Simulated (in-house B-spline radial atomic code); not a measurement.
## Removing one electron from Ts49+

Closed shell [Xe] 4f14. Computed with a B-spline radial code for spherical atoms: Koopmans values of Dirac-Hartree-Fock plus a diagonal self-energy, in second order or with its direct term screened (direct RPA, with the hole-particle interaction, or full time-dependent Hartree-Fock), linearised in energy; no-pair Dirac-Coulomb Hamiltonian, finite nucleus. Shifts add to the Koopmans value (the ΔSCF shift is orbital relaxation alone); the final value takes TDHF screening with Breit and QED.

The configuration is carried over from the isoelectronic series.

Command:
```bash
python run_mb.py task.json out
```
Settings (nuclear radius in fm, box in bohr, cutoff in hartree):
```
basis_form          2
Z                   117
core_configuration  [Xe] 4f14
rms_radius          6.1289
mass_number         294
speed_of_light      137.036
box_radius          2.569
lmax                7
intervals           56
virtual_cutoff      54756.0
```

Cost of the run: 76 s on 1 thread of Intel(R) Xeon(R) 6975P-C (shared host).

Energies in eV:

```json
{"subshell": "5p3/2", "Koopmans": "2199.03", "ΔSCF shift": "-0.623", "second order": "?", "direct RPA": "?", "hole-particle": "?", "TDHF": "?", "Breit + QED": "?", "final": "?"}
```

(1) What does the self-energy do to 5p3/2?

Answers

(1) It shifts the removal energy by 1.888 eV in second order, 1.551 with direct RPA, 1.646 with the hole-particle term and 1.694 with TDHF screening (quasi-particle weight 0.996); Breit and QED add -2.817 eV. The final value is 2197.91 eV.
